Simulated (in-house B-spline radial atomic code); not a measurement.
The outermost shell (largest non-relativistic mean radius) with and without relativity; Dirac values are averaged over j. Computed with an all-electron radial atomic-structure program (B-spline basis): non-relativistic Hartree-Fock and Dirac-Hartree-Fock, averages of the configuration (point nuclei without relativity, finite nuclei with it).

```csv
ion,configuration,outermost shell,radius non-relativistic (bohr),radius Dirac (bohr),radius change (%),level non-relativistic (eV),level Dirac (eV)
Fe,[Ar] 3d6 4s2,4s,3.2416,3.2046,-1.1414,-7.078,-7.1761
Ru,[Kr] 4d7 5s1,5s,3.8772,3.6971,-4.6439,-5.698,-6.0737
Os,[Xe] 4f14 5d6 6s2,6s,3.6037,3.1731,-11.95,-6.556,-7.867
Hs,[Rn] 5f14 6d6 7s2,7s,3.9331,2.8806,-26.759,-5.985,-9.8456
```

Timing: 8 timed runs behind this took 0.07 to 2.1 s of wall time each (median 0.85 s), on one thread (processor not recorded).
